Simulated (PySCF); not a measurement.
From one molecule to another.

First species: C10H7F.
Atom-mapped SMILES: `[F:1]/[CH:2]=[C:3]1/[CH:4]=[CH:5][c:6]2[cH:7][cH:8][cH:9][cH:10][c:11]21` (hydrogens: H12 on C2; H13 on C4; H14 on C5; H15 on C7; H16 on C8; H17 on C9; H18 on C10)

Second species: C11H7P.
InChI=1S/C11H7P/c1-2-9-7-12-8-10-5-3-4-6-11(9)10/h1,3-8H

Levels: PBE0/pcSseg-1 for dipole moment, HOMO energy, LUMO energy and HOMO–LUMO gap; GFN2-xTB for rotational constant A and rotational constant C. Geometries: GFN2-xTB. All species are isolated and taken at one optimised geometry, non-relativistic unless stated; the electronic structure was computed with PySCF and density fitting.

```csv
property,column X,column Y
dipole moment,1.97 D,1.18 D
HOMO energy,-6.55 eV,-6.40 eV
LUMO energy,-2.17 eV,-1.80 eV
HOMO–LUMO gap,4.38 eV,4.60 eV
rotational constant A,1.090 GHz,1.967 GHz
rotational constant C,0.491 GHz,0.670 GHz
```

**Question.** Which column belongs to which species?

**Answer.** Column X is the second species and column Y the first. The first has 18 atoms and 76 electrons, the second 19 and 88.

**Question.** How does each property change from the first species to the second?

**Answer.** dipole moment +0.79 D; HOMO energy -0.15 eV; LUMO energy -0.37 eV; HOMO–LUMO gap -0.22 eV; rotational constant A -0.877 GHz; rotational constant C -0.179 GHz.

On the first: The dipole matches unit charges of opposite sign 0.25 Å apart (1 e·Å = 4.8032 D).

On the second: In atomic units the dipole is 0.77 e·bohr (1 au = 2.5417 D).

Of two timed runs behind this (PBE0/pcSseg-1 NMR shielding; inputs of 18 to 19 atoms), the shorter took 62 s of wall time and the longer 63 s, on one thread of Arm Neoverse V1 (where recorded). Some hosts were shared with other jobs.
